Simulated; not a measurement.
Results of a calculation; reference values are marked as such.
Np62+, configuration [Ar] 3d10 4s2 4p1 (the NIST ground configuration). Level of theory: scalar-relativistic Kohn-Sham, r2SCAN, spin-polarised, spherical densities, finite nucleus; open shells are filled with parallel spins first (spin-orbit coupling, left out, can overturn this in heavy ions); meta-GGA in the generalised Kohn-Sham scheme; Fermi nuclear charge, rms radius 5.7436 fm (a radial shooting solver on a logarithmic mesh with Libxc functionals).

Normalised radial functions P(r) = r R(r), r in bohr:

r	3p down	3d down
0.0007654	0.0146	0.0001
0.001097	0.0260	0.0001
0.00156	0.0455	0.0004
0.002218	0.0794	0.0009
0.003179	0.1392	0.0024
0.004521	0.2381	0.0061
0.006428	0.3990	0.0152
0.009213	0.6531	0.0382
0.0131	1.0009	0.0918
0.01863	1.4076	0.2122
0.0267	1.7222	0.4697
0.03796	1.6071	0.9348
0.05398	0.7036	1.6436
0.07737	-1.0167	2.4501
0.11	-2.5768	2.8493
0.1564	-2.7495	2.3872
0.2242	-1.5161	1.2437
0.3188	-0.3953	0.3438
0.4533	-0.0382	0.0387
0.6498	-0.0008	0.0011
0.9239	0.0000	0.0000

3p down: eigenvalue -8197.3 eV, 1 radial node at r = 0.0634 bohr, <r> = 0.146 bohr, 90 % of the charge inside 0.218 bohr. 3d down: eigenvalue -7311.0 eV, 0 radial nodes, <r> = 0.132 bohr, 90 % of the charge inside 0.203 bohr.

Cost: the calculation behind this took 0.15 s of wall time on one thread (processor not recorded).
